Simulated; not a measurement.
All-electron atom: the bohrium ion Bh+ in [Rn] 5f14 6d4 7s2. Method: Dirac Kohn-Sham, PW91, spin-unpolarised, spherical densities, finite nucleus; open shells fill j = l - 1/2 first; Fermi nuclear charge, rms radius 5.97 fm (estimated from 0.836 A^(1/3) + 0.57 fm); computed with a radial shooting solver on a logarithmic mesh with Libxc functionals.

Normalised radial functions P(r) = r R(r) (large component), r in bohr:

r	6d5/2
0.0006411	0.0000
0.00102	0.0000
0.001635	0.0000
0.0026	0.0001
0.004168	0.0005
0.006629	0.0018
0.01063	0.0063
0.0169	0.0193
0.0271	0.0531
0.0431	0.1152
0.0691	0.1685
0.1099	0.0798
0.1762	-0.1752
0.2802	-0.1433
0.4492	0.2877
0.7144	0.1529
1.145	-0.5205
1.822	-0.7485
2.92	-0.4681
4.645	-0.1447
7.446	-0.0161

6d5/2 (empty): eigenvalue -11.840 eV, 3 radial nodes at r = 0.129, 0.331, 0.800 bohr, <r> = 2.14 bohr, 90 % of the charge inside 3.29 bohr.

Cost: the calculation behind this needed 0.22 s on one thread of Intel Xeon Platinum 8375C. The host was shared with other jobs.
